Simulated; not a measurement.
C2H4AlClO (`O/[C]([AlH2])=C\Cl`), relaxed with RKS PBE-D4/def2-SVP in the Gaussian-basis code of the program from a rough embedded geometry. The force threshold is 0.03 eV/Å; the program also tests the step.

Total charge 0; spin multiplicity 1.

Start:

```xyz
9

O    -0.685   -1.362    0.674
C    -0.026   -0.248    0.166
Al   -1.053    0.833   -1.096
C     1.156    0.078    0.460
Cl    2.232   -0.805    1.573
H    -0.165   -2.009    1.377
H    -2.607    0.388   -1.465
H    -0.483    2.111   -1.755
H     1.632    1.014    0.068
```

| step | energy (eV) | largest force (eV/Å) | largest move (Å) |
| --- | --- | --- | --- |
| 1 | -23281.1607 | 7.601 | 0.000 |
| 2 | -23281.8218 | 1.784 | 0.163 |
| 3 | -23281.9028 | 0.387 | 0.081 |
| 4 | -23281.9133 | 0.228 | 0.062 |
| 5 | -23281.9174 | 0.080 | 0.038 |
| 6 | -23281.9186 | 0.031 | 0.017 |
| 7 | -23281.9188 | 0.025 | 0.015 |

End:

```xyz
9

O    -0.673   -1.418    0.710
C    -0.114   -0.307    0.166
Al   -1.142    0.799   -1.099
C     1.156    0.096    0.461
Cl    2.142   -0.831    1.581
H     0.001   -1.820    1.309
H    -2.638    0.413   -1.502
H    -0.377    2.081   -1.670
H     1.644    0.987    0.044
```

Hardware: 4 threads of an Arm Neoverse V2 on a shared host. Wall time 8.1 s, peak host memory 0.15 GiB.
